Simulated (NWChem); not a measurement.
```tsv
	SMILES	formula	geometry optimised at
A	OCC[SeH]	C2H6OSe	B3LYP/6-31G* (spherical d)
B	C1[SiH2]C[SiH2]1	C2H8Si2	B3LYP/6-31G* (spherical d)
C	FC1=CC[SiH2]1	C3H5FSi	PBE0/def2-SVP
D	C[Se]OC	C2H6OSe	B3LYP/6-31G* (spherical d)
```

Problem. Rank by dipole moment, lowest first, as NWChem gives it at B3LYP/def2-TZVP. Flexible species stand in one conformer each, which need not be the lowest.

Solution. B (0.22 D), C (1.51 D), D (1.87 D), A (2.47 D)
